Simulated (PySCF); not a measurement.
C2H5ClO2Si.
Cartesian coordinates in Å at the PBE0-D3(BJ)/def2-SVP level; atoms count from 1:
```
atom  x, y, z in Å
O1     2.3132   -0.1916    0.0756
Si2    0.8062   -0.5985    0.5853
O3    -0.2069   -1.3893   -0.5074
C4    -1.1774   -0.3354   -0.5593
C5    -0.5235    0.7397    0.3290
Cl6    0.1231    2.1385   -0.5925
H7     2.3337    0.4786   -0.6196
H8     0.9922   -1.3116    1.8679
H9    -1.3402    0.0039   -1.5953
H10   -2.1417   -0.6763   -0.1442
H11   -1.1465    1.1338    1.1407
```

Jobs on this species (11 atoms, 64 electrons) with PySCF (density fitting). Hardware of each: an Arm Neoverse V1 with one thread, shared host. Other jobs ran on the host; a repeat could differ by tens of per cent or more. Peak memory is the resident size of the whole Python process, interpreter and libraries included.

Question: Rank these jobs by wall time, shortest first.
A. LC-wPBE/pcSseg-2; shieldings, ring-centre shieldings; 300 basis functions
B. PBE0/def2-SVP; shieldings, ring-centre shieldings, charges and field gradients; 117 basis functions
C. PBE0/pcSseg-2; shieldings, ring-centre shieldings; 300 basis functions
D. PBE0/STO-3G; shieldings, ring-centre shieldings, charges and field gradients; 43 basis functions
E. PBE0/aug-cc-pVDZ; shieldings, ring-centre shieldings, charges and field gradients; 191 basis functions

Answer: D (3.6 s), B (8.8 s), E (20 s), C (46 s), A (75 s).

All jobs:

```csv
level and settings,work,basis functions,SCF cycles,wall time,peak memory
PBE0/STO-3G,"shieldings, ring-centre shieldings, charges and field gradients",43,11,3.6 s,0.46 GiB
PBE0/def2-SVP,"shieldings, ring-centre shieldings, charges and field gradients",117,13,8.8 s,0.61 GiB
PBE0/6-31G*,"shieldings, ring-centre shieldings, charges and field gradients",102,13,8.8 s,0.57 GiB
PBE0/aug-cc-pVDZ,"shieldings, ring-centre shieldings, charges and field gradients",191,14,20 s,0.93 GiB
PBE0/pcSseg-2,"shieldings, ring-centre shieldings",300,14,46 s,1.1 GiB
LDA/pcSseg-2,"shieldings, ring-centre shieldings",300,16,50 s,1.1 GiB
PBE/pcSseg-2,"shieldings, ring-centre shieldings",300,17,61 s,1.0 GiB
CAM-B3LYP/pcSseg-2,"shieldings, ring-centre shieldings",300,13,64 s,1.4 GiB
LC-wPBE/pcSseg-2,"shieldings, ring-centre shieldings",300,14,75 s,1.2 GiB
```

Q: What do all jobs in the table cost together?

A: About 5.6 min; the longest takes about 22 % of that, and about 21 times as long as the shortest.
